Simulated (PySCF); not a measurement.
# Simulated absorption spectrum

(H2In-mu-OMe)2, C₂H₁₀In₂O₂.
Cartesian coordinates in Å at the PBE0-D3(BJ)/def2-SVP level; atoms count from 1:
```
atom  x, y, z in Å
In1    1.3140   -0.5108    1.0676
H2     2.0324    1.0305    1.3539
H3     1.6448   -2.1181    1.5734
O4    -0.8362   -0.2301    1.1351
C5    -1.4816    0.6824    1.9809
In6   -1.3812   -0.5809   -0.9359
H7    -1.9214   -2.2047   -1.0652
H8    -1.8963    0.9373   -1.5723
O9     0.7868   -0.5856   -1.0364
C10    1.5181    0.0387   -2.0567
H11   -2.0309    0.1631    2.7873
H12   -2.2081    1.3056    1.4279
H13   -0.7633    1.3754    2.4567
H14    1.9339   -0.7026   -2.7629
H15    2.3628    0.6240   -1.6500
H16    0.8918    0.7420   -2.6369
```

Theory: TDDFT PBE0/def2-SVPD, vertical, gas phase, core orbitals frozen in the response, def2 core potentials past Kr (PySCF 2.14.0, density-fitted response routines). Spin–orbit coupling is left out.

Computed states:

```csv
state,E (eV),f
S1,5.72,0.0006
S2,5.76,0.0005
S3,6.17,0.0000
S4,6.34,0.0000
S5,6.59,0.0079
S6,6.61,0.042
S7,6.63,0.028
S8,6.72,0.0085
S9,6.79,0.0000
S10,6.91,0.0027
```

Each state is given a Gaussian of 0.4 eV full width at half maximum, with ε(max) = 2.175×10⁸ f / Δν̃ (Δν̃ the width in cm⁻¹). The width is an assumption, not a result. The curve ends short of the highest state used, and states not computed would add to its high-energy end.

(1) Give the broadened spectrum and its maxima.

(2) Coming from long wavelengths, where does ε first pass 100 L mol⁻¹ cm⁻¹?

(3) On this curve, what absorbance would a 10⁻⁵ mol/L sample give at 222 nm over a 1 cm path?

Results:

(1) 
E (eV), ε (L mol⁻¹ cm⁻¹) and a bar:
```
     5.12          0 
     5.14          0 
     5.17          0 
     5.20          1 
     5.23          1 
     5.25          1 
     5.28          2 
     5.31          3 
     5.34          5 
     5.36          6 
     5.39          9 
     5.42         13 
     5.45         18 
     5.48         23 #
     5.50         28 #
     5.53         35 #
     5.56         42 #
     5.59         50 #
     5.61         55 ##
     5.64         61 ##
     5.67         66 ##
     5.70         70 ##
     5.72         71 ##
     5.75         71 ##
     5.78         69 ##
     5.81         65 ##
     5.83         62 ##
     5.86         55 ##
     5.89         49 #
     5.92         42 #
     5.95         36 #
     5.97         33 #
     6.00         30 #
     6.03         31 #
     6.06         39 #
     6.08         48 #
     6.11         73 ##
     6.14        114 ###
     6.17        179 #####
     6.19        240 #######
     6.22        365 ##########
     6.25        540 ###############
     6.28        777 #####################
     6.31       1085 ##############################
```

Maxima: 216 nm (5.74 eV), ε about 72, made up of S1 (53%) and S2 (47%) (ε in L mol⁻¹ cm⁻¹; maxima over ε = 5, shares over 10%). At its high-energy end, 6.31 eV, the curve is still rising (ε about 1100, from S5, S6 and S7).

(2) At about 202 nm (6.13 eV), 0.42 eV above S1.

(3) 222 nm is 5.585 eV, where ε is about 48 L mol⁻¹ cm⁻¹, so A = ε c l ≈ 0.00048 (Beer–Lambert, with the gas-phase spectrum and the assumed width).

All these states lie below the vertical ionisation energy of 9.31 eV (ΔSCF).

One conformer stands for the species.

The TDDFT PBE0/def2-SVPD run behind this (16 atoms in its input) took 4.8 min (wall time) on one thread of Arm Neoverse V1, with a peak memory of 1.1 GiB. The host was shared with other jobs.
